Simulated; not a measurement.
Es III, configuration [Rn] 5f10 7p1 (not the ground configuration). Calculated with a radial shooting solver on a logarithmic mesh with Libxc functionals: scalar-relativistic Kohn-Sham, SCAN, spin-polarised, spherical densities, finite nucleus; open shells are filled with parallel spins first (spin-orbit coupling, left out, can overturn this in heavy ions); meta-GGA in the generalised Kohn-Sham scheme; Fermi nuclear charge, rms radius 5.85 fm (estimated from 0.836 A^(1/3) + 0.57 fm).

Normalised radial functions P(r) = r R(r), r in bohr:

| r | 5f down | 7p up |
|---|---|---|
| 0.001833 | 0.0000 | 0.0027 |
| 0.002524 | 0.0000 | 0.0045 |
| 0.003476 | 0.0000 | 0.0073 |
| 0.004787 | 0.0000 | 0.0116 |
| 0.006646 | 0.0000 | 0.0184 |
| 0.009152 | 0.0002 | 0.0280 |
| 0.0126 | 0.0005 | 0.0403 |
| 0.01736 | 0.0015 | 0.0535 |
| 0.0239 | 0.0045 | 0.0626 |
| 0.03292 | 0.0129 | 0.0576 |
| 0.04569 | 0.0349 | 0.0265 |
| 0.06293 | 0.0846 | -0.0292 |
| 0.08666 | 0.1818 | -0.0800 |
| 0.1193 | 0.3331 | -0.0690 |
| 0.1643 | 0.4923 | 0.0276 |
| 0.2281 | 0.5256 | 0.1178 |
| 0.3142 | 0.2766 | 0.0512 |
| 0.4327 | -0.2509 | -0.1254 |
| 0.5958 | -0.7946 | -0.1507 |
| 0.8206 | -1.0253 | 0.0699 |
| 1.139 | -0.8905 | 0.2821 |
| 1.569 | -0.5868 | 0.1872 |
| 2.16 | -0.3043 | -0.1602 |
| 2.975 | -0.1182 | -0.5031 |
| 4.097 | -0.0319 | -0.5765 |
| 5.687 | -0.0047 | -0.3436 |
| 7.832 | -0.0003 | -0.0989 |
| 10.79 | 0.0000 | -0.0118 |

5f down: eigenvalue -25.287 eV, 1 radial node at r = 0.377 bohr, <r> = 1.10 bohr, 90 % of the charge inside 1.76 bohr. 7p up: eigenvalue -12.555 eV, 5 radial nodes at r = 0.0539, 0.152, 0.346, 0.756, 1.88 bohr, <r> = 4.07 bohr, 90 % of the charge inside 5.74 bohr.

Time and hardware: the run behind this took 0.35 s of wall time on one thread (processor not recorded).
